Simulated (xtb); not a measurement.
BiCl₂, charge +2, doublet, geometry from GFN2-xTB of the parent state (such geometries of metal compounds can be far from the true shape) (a state made from the parent by changing its charge; the spin is typed, not shown lowest).

Here is a job for xtb.
```
$ xtb mol.xyz --gfn 2 --chrg 2 --uhf 1 --json

# file mol.xyz
3

Bi     0.31097613    -0.02872197     0.36220955
Cl     0.55868221     0.40037284    -1.98945602
Cl    -2.07697743    -0.26014204     0.22102113
```

Q: Estimate the partial charges in atom order that xtb with GFN2-xTB returns for this input.

A: Bi1 1.29, Cl2 0.36, Cl3 0.36

Q: Give the total energy at the level GFN2-xTB.

A: -10.2885 Eh
